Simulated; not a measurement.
Consider the substitution at a C–C bond: `[CH3][Zn][CH2]C=O` + H₂S → `[CH3][Zn][CH2]S` + `C=O`.

Gas-phase electronic energies from the program, PBE0-D4/def2-TZVP geometries. CCSD(T)/CBS adds triple-zeta CCSD(T) − MP2 to the extrapolated MP2 energy (def2 sets, frozen cores). This one scheme is used for every species. Functionals use def2-TZVPP. B3LYP here is the variant with VWN-RPA as its local correlation; programs differ in this. Scalar relativity is left out up to krypton. Each species was taken in one conformer, which may not be the lowest.

Task: Is it downhill or uphill in electronic energy at CCSD(T)/CBS, and by how much? (Estimate.)

Result: The calculation gave: Uphill: ΔE = +69.1 kJ/mol.

Task: What do these levels give: r2SCAN-D4, PBE, B3LYP, MP2/def2-TZVPP, HF/def2-QZVPP, MP2/def2-QZVPP? (An estimate is asked.)

Result: Computed: r2SCAN-D4 79.9, PBE 76.4, B3LYP 75.8, MP2/def2-TZVPP 72.8, HF/def2-QZVPP 74.7, MP2/def2-QZVPP 71.0 kJ/mol.

Largest T1 diagnostic among the species: 0.015.

Wall-clock times of runs on species here: PBE0-D4/def2-TZVP relaxation (4 runs), 0.6 to 22 s each. They ran on 2 to 4 threads of AMD EPYC 7B13 or AMD EPYC 7R13 (where recorded), plus one NVIDIA H100 GPU for one of the runs. Some shared hosts and GPUs; development build.
